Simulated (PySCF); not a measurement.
# Excitation energy of At⁺ by level of theory

At⁺ [Xe] 4f14 5d10 6s2 6p4 (3P) → At⁺ [Xe] 4f14 5d10 6s1 6p4 7s1 (5P), as a difference of total energies. Computed with PySCF 2.14 in aug-cc-pwCVTZ-DK3 with one added diffuse shell each of s, d, f type (12s10p9d6f1g, 138 functions), with scalar relativity by spin-free X2C-1e. Correlated levels: valence: [Xe] 4f14 5d10 frozen; valence and next inner shell: [Kr] 4d10 4f14 frozen. The calculations carry no spin-orbit coupling.

```tsv
method	excitation energy (eV)
UHF	21.472
LDA	22.581
PBE	22.236
PBE0	22.316
r2SCAN	22.455
MP2 (valence)	21.329
SCS-MP2 (valence)	21.464
MP2 (valence and next inner shell)	21.916
SCS-MP2 (valence and next inner shell)	21.894
```

Problem. How much does correlation contribute at MP2 (valence and next inner shell)?

Solution. 21.916 − (21.472) = 0.444 eV, measured against UHF.

Spin-orbit coupling is strong in these open shells (close to jj coupling). The scalar numbers leave it out and a first-order estimate fails, so it can dominate the gap to the real levels.

The upper state lies above the first ionisation limit, where it may autoionise and the basis confines it. A Rydberg-like electron needs more diffuse functions than a valence basis has.

The promoted electron is Rydberg-like, and one or two diffuse shells describe it only roughly, which tends to raise the upper state.
